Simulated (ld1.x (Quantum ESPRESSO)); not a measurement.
PBE TM dataset for polonium, scalar-relativistic all-electron reference.

ld1.x (Quantum ESPRESSO) 7.5 input, shortened:

```
&input
   title='Po', zed=84., rel=1, dft='PBE', iswitch=3,
   config='[Xe] 4f14 5d10 6s2 6p4 6d-2'
 /
 &inputp
   pseudotype=2, tm=.true., lloc=0,
   nlcc=.true., rcore=1.70
 /
3
6P  2  1   4.00   0.00  1.85  1.85  0.0
6D  3  2  -2.00   0.35  2.00  2.00  0.0
6S  1  0   2.00   0.00  1.90  1.90  0.0
 &test
   configts(1)='6s2 6p4'
 /
```

All-electron outer shells of the reference configuration (PBE, scalar-relativistic, ld1.x):

| shell | level (eV) | outermost node (bohr) | outermost maximum (bohr) |
| --- | --- | --- | --- |
| 5p | -106.19 | 0.47 | 0.83 |
| 5d | -33.23 | 0.50 | 0.99 |
| 6s | -16.91 | 0.96 | 1.79 |
| 6p | -5.62 | 1.11 | 2.30 |

Task: Does the generator finish with these settings?

Result: Yes, a potential is produced and its reference levels are reproduced.

Task: Estimate the cutoffs (Ry, on a coarse ladder) from which the occupation-weighted sum of valence levels, in a spherical-Bessel basis at the reference potential, stays within 10 and 1 mRy of its value at 400 Ry.

Result: 35 Ry and 60 Ry.

Task: Does the potential have ghost states?

Result: Ghost state, extra bound levels that the all-electron valence spectrum of the same l lacks: d at -60.3 eV. A true bound ghost makes a file unfit for plane-wave use.

Task: Which valence shell sets the plane-wave cutoff?

Result: 6p: its level needs 45 Ry to come within 1 mRy, against 35 Ry for 6s.

Task: Tests: 6s2 6p3; 6s2 6p2; 6s2 6p1; 6s1 6p5; 6s0 6p6; 6s2 6p0; 6s1 6p4. Which has the largest error in its energy relative to the reference configuration, and how large is it?

Result: 6s2 6p0, with -464 meV (all-electron minus pseudo) on +86.31 eV.

Run time: the run behind this needed 1.6 s of wall time on one thread (processor not recorded).
